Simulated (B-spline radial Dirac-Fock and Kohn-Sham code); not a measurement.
## Subshell photoionisation cross sections of Hs against photon energy

System: the Hs atom in the configuration [Rn] 5f14 6d6 7s2 (predicted ground configuration).

The run's input, task.json:

```json
{"items": [{
  "Z": 108,
  "q": 0,
  "cfg": [[1, 0, 2], [2, 0, 2], [2, 1, 6], [3, 0, 2], [3, 1, 6], [3, 2, 10], [4, 0, 2], [4, 1, 6], [4, 2, 10], [4, 3, 14], [5, 0, 2], [5, 1, 6], [5, 2, 10], [5, 3, 14], [6, 0, 2], [6, 1, 6], [6, 2, 6], [7, 0, 2]],
  "A": 269,
  "rrms": 5.9666,
  "do": ["binding", "quiet", "photo"],
  "hv": [29.5, 47.2, 62.0, 92.2, 113.0, 123.0, 147.0, 213.0, 270.0, 367.0, 404.0, 433.0, 562.0, 580.0, 666.0, 1260.0, 4410.0, 12700.0, 37700.0, 40000.0, 65200.0, 90200.0, 102000.0, 116000.0]
}]}
```

Command: `python xray_run.py task.json out`

Calculated with a radial finite-basis atomic code, using the independent-particle Dirac-Slater model, thresholds from Dirac-Fock. Values are in kb; a dash marks an energy below the computed threshold.

```tsv
hν (eV)	1s	3p1/2	3d5/2	4p1/2	6p1/2
92.2	–	–	–	–	2140
113	–	–	–	–	1210
123	–	–	–	–	919
147	–	–	–	–	530
213	–	–	–	–	175
270	–	–	–	–	86.6
367	–	–	–	–	34.9
404	–	–	–	–	26.5
433	–	–	–	–	21.8
562	–	–	–	–	10.9
580	–	–	–	–	10.1
666	–	–	–	–	7.22
1260	–	–	–	–	2.35
4410	–	–	–	7.01	0.552
12700	–	5.91	14.5	1.88	0.112
37700	–	0.832	0.360	0.229	0.0131
40000	–	0.731	0.291	0.201	0.0115
65200	–	0.239	0.0485	0.0659	0.00376
90200	–	0.109	0.0145	0.0301	0.00172
102000	–	0.0803	0.00917	0.0223	0.00127
116000	–	0.0582	0.00568	0.0162	0.000925
```

At 116000 eV the multipoles beyond E1 give 24.1 % of 3p1/2, 58.0 % of 3d5/2, 23.8 % of 4p1/2, 23.7 % of 6p1/2.

Run: 18 s of CPU time on 1 thread of AMD EPYC 7R43 64-Core Processor (shared host), peak memory 0.54 GiB.
